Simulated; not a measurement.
**Nudged elastic band run: CH$_{5}$BN$_{2}$O**

input.yaml

```yaml
crystal:
  periodic: [false, false, false]
  atoms:
    - { symbol: "N", position_ang: [-0.117225, 1.075651, 1.541512] }
    - { symbol: B, position_ang: [-0.503944, 0.201023, 0.518347] }
    - { symbol: "N", position_ang: [0.451925, -0.209279, -0.487534] }
    - { symbol: C, position_ang: [0.197958, -1.062964, -1.536671] }
    - { symbol: O, position_ang: [-0.859, -1.598169, -1.773468] }
    - { symbol: H, position_ang: [0.805815, 1.466991, 1.655852] }
    - { symbol: H, position_ang: [-0.768117, 1.372833, 2.249955] }
    - { symbol: H, position_ang: [-1.620634, -0.210015, 0.468895] }
    - { symbol: H, position_ang: [1.403648, 0.134925, -0.46025] }
    - { symbol: H, position_ang: [1.092575, -1.222095, -2.173638] }
basis:
  gaussian: { orbitals: "6-31G*" }
hamiltonian:
  xc: pbe0
  dispersion: d4
neb:
  order_check: false
  images: 7
  f_tol: 0.05
  max_iterations: 60
  initial_path: idpp
  spring: 20.0
  final_atoms:
    - { symbol: "N", position_ang: [-0.11720928, 1.0760742, 1.54150753] }
    - { symbol: B, position_ang: [-0.50378002, 0.20023179, 0.51927886] }
    - { symbol: "N", position_ang: [0.45174974, -0.20955846, -0.48722653] }
    - { symbol: C, position_ang: [0.19771281, -1.06245901, -1.53708265] }
    - { symbol: O, position_ang: [-0.85950681, -1.59666005, -1.77531272] }
    - { symbol: H, position_ang: [-0.76779227, 1.37248428, 2.25050877] }
    - { symbol: H, position_ang: [0.80521079, 1.46948341, 1.65377362] }
    - { symbol: H, position_ang: [-1.61979475, -0.21282358, 0.47091949] }
    - { symbol: H, position_ang: [1.40364717, 0.13422059, -0.45983912] }
    - { symbol: H, position_ang: [1.09276362, -1.22209217, -2.17352725] }
```

Command:

```bash
$ dft run input.yaml --threads 1 --pin off --max-ram 2048MiB --backend cpu --events-out ev --progress --plain --runs-dir out
```

Output, in part (warnings, iteration lines, the closing report on the highest movable image, with atoms numbered from 0):

```
NEB end point (image 0): max|allowed force component| = 6.561e-3 eV/Å (the criterion of neb.relax_end_points is 1.000e-2)
NEB end point (image 8): max|allowed force component| = 7.706e-3 eV/Å (the criterion of neb.relax_end_points is 1.000e-2)
NEB iter   1: max|band force component| = 1.889e0 eV/Å  barrier→ = 1.1534 eV  barrier← = 1.1534 eV  Δτ_max = 0.1597 Å  (238 SCF iters)
NEB iter   2: max|band force component| = 1.102e0 eV/Å  barrier→ = 1.0401 eV  barrier← = 1.0401 eV  Δτ_max = 0.1991 Å  (211 SCF iters)
NEB iter   3: max|band force component| = 1.877e0 eV/Å  barrier→ = 0.9657 eV  barrier← = 0.9657 eV  Δτ_max = 0.0998 Å  (224 SCF iters)
NEB iter   4: max|band force component| = 9.226e-1 eV/Å  barrier→ = 0.8866 eV  barrier← = 0.8866 eV  Δτ_max = 0.0568 Å  (206 SCF iters)
NEB iter   5: max|band force component| = 5.581e-1 eV/Å  barrier→ = 0.8190 eV  barrier← = 0.8191 eV  Δτ_max = 0.0487 Å  (214 SCF iters)
NEB iter   6: max|band force component| = 4.068e-1 eV/Å  barrier→ = 0.8014 eV  barrier← = 0.8014 eV  CI = image 4  Δτ_max = 0.0633 Å  (204 SCF iters)
NEB iter   7: max|band force component| = 1.245e-1 eV/Å  barrier→ = 0.8006 eV  barrier← = 0.8006 eV  CI = image 4  Δτ_max = 0.0110 Å  (214 SCF iters)
NEB iter   8: max|band force component| = 5.655e-2 eV/Å  barrier→ = 0.8004 eV  barrier← = 0.8004 eV  CI = image 4  Δτ_max = 0.0053 Å  (169 SCF iters)
NEB iter   9: max|band force component| = 1.466e-2 eV/Å  barrier→ = 0.8003 eV  barrier← = 0.8003 eV  CI = image 4  Δτ_max = 0.0000 Å  (362 SCF iters)
Total energy: -6815.29434340 eV, -250.4574475476 hartree
Atom 0 at     0.265868     1.039662     1.571057 Å, force    -0.001819    -0.000454     0.010572 eV/Å
Atom 1 at    -0.310411     0.062318     0.632984 Å, force    -0.006374     0.002713    -0.007294 eV/Å
Atom 2 at     0.351901    -0.054419    -0.621274 Å, force    -0.001567     0.009706     0.009095 eV/Å
Atom 3 at     0.026246    -0.881336    -1.685294 Å, force     0.002986    -0.003936    -0.001921 eV/Å
Atom 4 at    -0.893366    -1.660280    -1.708015 Å, force    -0.001551    -0.000663    -0.001935 eV/Å
Atom 5 at     0.493427     0.570626     2.447703 Å, force     0.002248     0.001447    -0.004861 eV/Å
Atom 6 at    -0.453856     1.709916     1.841385 Å, force     0.003125    -0.003114    -0.002344 eV/Å
Atom 7 at    -1.271479    -0.625298     0.832584 Å, force     0.000083    -0.002404     0.003062 eV/Å
Atom 8 at     1.159693     0.542734    -0.763596 Å, force     0.002280    -0.001501    -0.004078 eV/Å
Atom 9 at     0.714978    -0.755022    -2.544533 Å, force     0.000590    -0.001794    -0.000297 eV/Å
Dipole moment:     0.349307     0.421303     0.243967 e Å
```

The run converged. Another band between the same ends (7 images) ends at a top of the same energy, where a vibrational analysis finds 1 clearly imaginary mode.

Final band (atoms are numbered from 1 in the order of the input):

```json
{"image": "0", "path coordinate (Å)": "0.00", "energy (kJ/mol)": "0.0", "dihedral H7–N1–B2–N3 (°)": "180"}
{"image": "1", "path coordinate (Å)": "0.48", "energy (kJ/mol)": "5.0", "dihedral H7–N1–B2–N3 (°)": "171"}
{"image": "2", "path coordinate (Å)": "0.97", "energy (kJ/mol)": "32.0", "dihedral H7–N1–B2–N3 (°)": "160"}
{"image": "3", "path coordinate (Å)": "1.45", "energy (kJ/mol)": "64.7", "dihedral H7–N1–B2–N3 (°)": "146"}
{"image": "4", "path coordinate (Å)": "1.94", "energy (kJ/mol)": "77.2", "dihedral H7–N1–B2–N3 (°)": "124"}
{"image": "5", "path coordinate (Å)": "2.42", "energy (kJ/mol)": "64.7", "dihedral H7–N1–B2–N3 (°)": "94"}
{"image": "6", "path coordinate (Å)": "2.91", "energy (kJ/mol)": "31.9", "dihedral H7–N1–B2–N3 (°)": "58"}
{"image": "7", "path coordinate (Å)": "3.40", "energy (kJ/mol)": "4.8", "dihedral H7–N1–B2–N3 (°)": "18"}
{"image": "8", "path coordinate (Å)": "3.88", "energy (kJ/mol)": "0.0", "dihedral H7–N1–B2–N3 (°)": "0"}
```

Run time: 2.4 min on 1 thread of Intel(R) Xeon(R) 6975P-C (Granite Rapids) (shared host), peak memory 0.19 GiB.
